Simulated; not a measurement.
The einsteinium ion Es68+, configuration [Ar] 3d10 4s2 4p1 (the NIST ground configuration).

Calculated with a radial shooting solver on a logarithmic mesh with Libxc functionals: Dirac Kohn-Sham, PBE, spin-unpolarised, spherical densities, point nucleus; open shells are shared between the two j in proportion to 2j + 1.

Energy parts (hartree):
total: -29777.4716
kinetic: 39364.0355
electron-nucleus: -73226.8886
Hartree: 4456.9386
exchange-correlation: -371.5572

Orbitals (lengths in bohr, moments of r in powers of bohr; <r^-3> diverges for s and p1/2):
| orbital | occ. | eigenvalue (hartree) | <r^-3> | small-component weight |
|---|---|---|---|---|
| 1s1/2 | 2 | -5273.743 | - | 1.52e-01 |
| 2s1/2 | 2 | -1144.849 | - | 3.66e-02 |
| 2p1/2 | 2 | -1112.250 | - | 3.66e-02 |
| 2p3/2 | 4 | -907.0169 | 46550 | 3.00e-02 |
| 3s1/2 | 2 | -408.3629 | - | 1.31e-02 |
| 3p1/2 | 2 | -394.2054 | - | 1.30e-02 |
| 3p3/2 | 4 | -343.9008 | 12560 | 1.12e-02 |
| 3d3/2 | 4 | -323.3542 | 2259 | 1.10e-02 |
| 3d5/2 | 6 | -313.4357 | 1663 | 1.05e-02 |
| 4s1/2 | 2 | -202.0415 | - | 6.11e-03 |
| 4p1/2 | 0.333333 | -195.7968 | - | 6.02e-03 |
| 4p3/2 | 0.666667 | -177.9561 | 4674 | 5.40e-03 |
| 4d3/2 | 0 | -169.1266 | 853.7 | 5.22e-03 |
| 4d5/2 | 0 | -165.5212 | 617.3 | 5.08e-03 |
| 5s1/2 | 0 | -120.3691 | - | 3.53e-03 |

The highest occupied level is 4p3/2 at -4842.4 eV. For comparison, the ionisation energy in NIST's Atomic Spectra Database is 5350 eV (theoretical). In exact Kohn-Sham theory the highest level is minus the ionisation energy, but local and semilocal functionals leave it too shallow, through self-interaction and a potential that decays too fast; potentials with the right tail come closer.

Beside tabulated values, note that spin-unpolarised runs miss the spin-polarisation part of the exchange energy of open shells.

Time and hardware: the calculation behind this took 0.11 s of wall time on one thread (processor not recorded).
